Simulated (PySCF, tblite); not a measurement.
# Complex of BeCl2 and fluoromethane

A gas-phase complex of BeCl2 and fluoromethane; neutral, singlet. The structure comes from a short search (6 tight-binding starts) and was relaxed by PBE0-D3(BJ)/def2-SVPD; another way of binding may lie lower. Frequencies by PBE0-D3(BJ)/def2-SVPD show no clear imaginary mode.

```tsv
part	name	SMILES	atoms	charge	multiplicity
1	BeCl2	[Cl][Be][Cl]	1–3	0	1
2	fluoromethane	CF	4–8	0	1
```

Coordinates in Å:
```
Cl1     0.999    1.268    0.341
Be2    -0.534    0.212    0.352
Cl3    -1.259   -1.337   -0.428
C4     -2.983    0.435    1.732
F5     -1.657    0.887    1.433
H6     -3.031    0.361    2.822
H7     -3.657    1.200    1.336
H8     -3.104   -0.531    1.231
```

| contact | kind (by geometry) | distance (Å) | angle (°) |
| --- | --- | --- | --- |
| Be2···F5 | bond | 1.698 | - |

The parts are joined by the bond Be2–F5, so these are energies of forming such bonds; deforming the relaxed parts to their shape in the adduct costs 9.8 kcal/mol, which the interaction energies leave out.

Interaction energies are complex less parts, with the parts frozen as they stand in it; counterpoise-corrected, in kcal/mol (PySCF).

Q: How strongly do the parts interact, level by level?

A: 
| level | interaction | superposition error removed |
| --- | --- | --- |
| wB97M-D3(BJ)/def2-TZVPD | -21.03 | -0.67 |
| PBE0-D3(BJ)/def2-TZVPD | -21.30 | -0.77 |

Q: What holds them together? Decompose the wB97M-D3(BJ)/def2-TZVPD energy: frozen parts, their antisymmetrised product, then relaxation.

A: electrostatic -36.5, Pauli repulsion +43.2, orbital relaxation -26.4, dispersion correction -2.1 kcal/mol, which sum to the value before the counterpoise correction; the Pauli term holds the exchange-correlation of the frozen density too. Of the attraction, 56 % is electrostatic, 41 % is orbital relaxation, 3 % is dispersion correction.

The parts were also relaxed and run alone, at the levels used for the complex: shieldings by PBE0/pcSseg-2; core levels by delta-SCF with SCAN, pcX-2 on the ionised atom and pcseg-1 elsewhere, spin-free X2C (2p3/2 is the spin-free 2p value less a third of a first-order spin-orbit splitting).

Values alone: shielding of Be2 (ppm): 94.1; shielding of F5 (ppm): 465.8; Cl1 2p3/2 core level (eV): 206.58; Be2 1s core level (eV): 122.79; F5 1s core level (eV): 692.77.

Q: What does binding change?

A: 
| property | alone | in the complex | change |
| --- | --- | --- | --- |
| shielding of Be2 (ppm) | 94.1 | 96.6 | +2.4 |
| shielding of F5 (ppm) | 465.8 | 413.4 | -52.4 |
| Cl1 2p3/2 core level (eV) | 206.58 | 205.31 | -1.27 |
| Be2 1s core level (eV) | 122.79 | 121.94 | -0.85 |
| F5 1s core level (eV) | 692.77 | 695.39 | +2.62 |

Run times: on one thread of Arm Neoverse V2, PBE0/pcSseg-2 NMR shielding in PySCF, 25 s. The hosts were shared with other jobs, which can slow a run.
